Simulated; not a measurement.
Match the barriers

Saddle point of CH7ClOSi, closed shell (CH₆OSi ([CH3][SiH2][OH]) + HCl → CH₅ClSi ([CH3][SiH2][Cl]) + H₂O; bonds formed: Si1–Cl7, O2–H6; bonds broken: Si1–O2, H6–Cl7), PBE0-D4/def2-TZVP structure:

Si1  (-0.348, 0.356, -0.565)
O2  (1.221, 0.675, 0.506)
H3  (-0.464, -0.376, -1.851)
H4  (-1.337, 1.411, -0.267)
C5  (-0.780, -1.045, 0.635)
H6  (1.777, 1.216, -0.115)
Cl7  (0.962, 1.906, -1.806)
H8  (1.674, -0.093, 0.874)
H9  (-0.819, -0.737, 1.684)
H10  (-0.110, -1.908, 0.549)
H11  (-1.776, -1.404, 0.358)
(Å)

Computed with an electronic-structure code (basis: def2-TZVPP, with def2-QZVPP for the basis limit); correlated methods freeze the cores. Extrapolation: Hartree–Fock as exp(−7.88 √X), correlation as X^−2.97. Four methods, as single points on the PBE0-D4 structures, gave these electronic barriers from the start structure: 17.71, 24.00, 28.48, 34.86 kcal/mol.

**Question.** The methods were, in alphabetical order, BHLYP-D4, HF, r2SCAN-D4, SPW92. Which gave which? (A judgement: the text doesn't fix the answer.)

**Answer.** Computed: SPW92 17.71; r2SCAN-D4 24.00; BHLYP-D4 28.48; HF 34.86 kcal/mol. For comparison, CCSD(T) at an estimated basis limit (MP2 extrapolated from triple and quadruple zeta, plus CCSD(T) − MP2 in triple zeta) gives 25.86 kcal/mol.

No T1 diagnostic of these runs exceeds 0.010.

Hydrogen chloride, the by-product of chloride precursors, can attack films and sites by steps of this kind.

Labels in which every atom is bracketed show which atoms are joined, not bond orders.

For scale, one of the runs: CCSD(T)/def2-TZVPP, 244 basis functions, launched by `dft run in.yaml --threads 4 --pin off --events-out ev --progress --plain --max-ram 9574MiB`. Hardware: 4 CPU threads of an Arm Neoverse V1, shared host. Wall time 2.1 min; peak host memory 4.7 GiB.
